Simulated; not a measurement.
The numbers below are computed, except where a source is named.
Coulomb parameter of the 4f shell of the holmium ion Ho+ in the model configuration [Xe] 4f9.5 5d1.5 6s1, as a second difference U = [E(n + 0.5) + E(n - 0.5) - 2 E(n)] / (0.5)^2 with all orbitals relaxed. "Bare": the charge of the atom changes with n. "Screened": the 5d shell takes up the change at fixed total charge, which measures U(4f,4f) + U(5d,5d) - 2 U(4f,5d). Level of theory: Dirac Kohn-Sham, BLYP, spin-unpolarised, spherical densities, finite nucleus; open shells are shared between the two j in proportion to 2j + 1; Fermi nuclear charge, rms radius 5.2022 fm (a radial shooting solver on a logarithmic mesh with Libxc functionals). Estimate both.

Answer. U(bare) = 16.373 eV, U(screened by 5d) = 5.656 eV, against the Slater integral F0(4f,4f) = 32.577 eV with frozen orbitals.

Run times: 5 timed runs behind this took 0.23 to 0.25 s of wall time each (median 0.24 s), on one thread (processor not recorded).
